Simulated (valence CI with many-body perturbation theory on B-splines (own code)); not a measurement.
## Sg XLI: E2, M1, M2 decay

Level of theory: valence CI with perturbative core correlation (CI+MBPT): six valence electrons over a frozen Dirac-Fock core [Kr] 4d10 4f14, radial functions for each j: 9 s, 9 p, 8 d, 6 f, 3 g, 1 h, with the one-electron correlation potential Σ1 (screened to all orders), the two-electron term Σ2, the three-electron term Σ3, Breit, model QED; selected single and double excitations, second order for the rest, scaled by the run's own slope (own B-spline code, finite nucleus).

No measured spectrum was set against this ion. As an estimate, large intervals hold to a few tenths of a per cent, small ones and those within an open d or f shell to about a per cent. The list stops below the first excitations out of the core. The start configuration was taken from a lighter ion of the sequence.

Lines 1 to 11 of 11 in falling wavelength, among levels below 2474500 cm⁻¹, chosen from the decays that carry over 1 % of a level's rate. Wavelengths and rates use the calculated energies. Electric multipoles are in the length gauge with retardation, E1 and E2 with the static RPA response of the core. M1 uses the relativistic operator with retardation. Weak lines are less certain than strong ones. Lines between different terms over intervals too small for the method are left out, as are lines whose strength nearly cancels.

Levels are named by their leading jj configuration (3d3/2^4 stands for four electrons in 3d with j = 3/2), which in mixed levels can hold well under half, so a name can repeat and another be missing.

```
λ vac (Å)                           Upper                           Lower  Type   A (s⁻¹)  Branch %
     5887  (5s^2 5p1/2^2 5p3/2 5d3/2) J=0  (5s^2 5p1/2^2 5p3/2 5d3/2) J=2    E2  1.20e-02       4.1
     1746      (5s^2 5p1/2^2 5p3/2^2) J=0      (5s^2 5p1/2^2 5p3/2^2) J=2    E2  5.24e+00     100.0
    426.7  (5s^2 5p1/2^2 5p3/2 5d5/2) J=4  (5s^2 5p1/2^2 5p3/2 5d3/2) J=3    M1  1.48e+05      91.2
    82.61  (5s^2 5p1/2^2 5p3/2 5d3/2) J=0      (5s^2 5p1/2^2 5p3/2^2) J=2    M2  2.77e-01      95.9
    71.99        (5s^2 5p1/2 5p3/2^3) J=1      (5s^2 5p1/2^2 5p3/2^2) J=0    M1  1.49e+07      22.4
    70.64        (5s^2 5p1/2 5p3/2^3) J=2      (5s^2 5p1/2^2 5p3/2^2) J=0    E2  3.60e+06       7.9
    69.14        (5s^2 5p1/2 5p3/2^3) J=1      (5s^2 5p1/2^2 5p3/2^2) J=2    M1  4.10e+07      61.7
    69.14        (5s^2 5p1/2 5p3/2^3) J=1      (5s^2 5p1/2^2 5p3/2^2) J=2    E2  9.98e+06      15.0
    68.79  (5s^2 5p1/2^2 5p3/2 5d5/2) J=4      (5s^2 5p1/2^2 5p3/2^2) J=2    M2  1.35e+04       8.3
    67.89        (5s^2 5p1/2 5p3/2^3) J=2      (5s^2 5p1/2^2 5p3/2^2) J=2    M1  2.49e+07      55.0
    67.89        (5s^2 5p1/2 5p3/2^3) J=2      (5s^2 5p1/2^2 5p3/2^2) J=2    E2  1.47e+07      32.4
```

Timing: the calculation behind this took 7.7 min on one thread of Intel Xeon at 2.3 GHz. The host was shared, so the time is rough.
